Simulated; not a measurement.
Reactions of `[GeH3][Se][GeH3]`.

Calculated with an electronic-structure code (gas phase, PBE0-D4/def2-TZVP geometries, no zero-point term in ΔE). CBS: MP2 limit from def2 TZ/QZ plus the TZ coupled-cluster correction, frozen cores. This one scheme is used for every species. For Ge, Se outer-core shells are correlated without core-valence functions, which leaves a few kJ/mol of doubt a bond. Scalar relativity is left out up to krypton. Each species was taken in one conformer, which may not be the lowest.

(1) Order these by ΔE at CCSD(T)/CBS, lowest first. (Best estimate.)
A. `[GeH3][Se][GeH3]` + `C[SeH]` → `C[Se][GeH3]` + `[GeH3][SeH]`
B. `[GeH3][Se][GeH3]` + `BS` → `B[S][GeH3]` + `[GeH3][SeH]`
C. `[GeH3][Se][GeH3]` + `C=CN[SiH2]Cl` → `C=C[N]([GeH3])[SiH2]Cl` + `[GeH3][SeH]`
D. `[GeH3][Se][GeH3]` + `[SiH3][SiH3]` → `[SiH3][SiH2][GeH3]` + `[GeH3][SeH]`
E. `[GeH3][Se][GeH3]` + `N=CBO` → `OB/C=[N]/[GeH3]` + `[GeH3][SeH]`

Largest T1 diagnostic: 0.015, for `BS`.

## Answers

(1) A (+0.07 eV), B (+0.25 eV), D (+0.41 eV), C (+0.52 eV), E (+0.82 eV).

Wall times of runs on species here: PBE0-D4/def2-TZVP vibrational analysis (10 runs), 8 s to 2.4 min each. They ran on 2 to 4 threads of various AMD EPYC and Arm Neoverse processors (where recorded). Some shared hosts; development build.
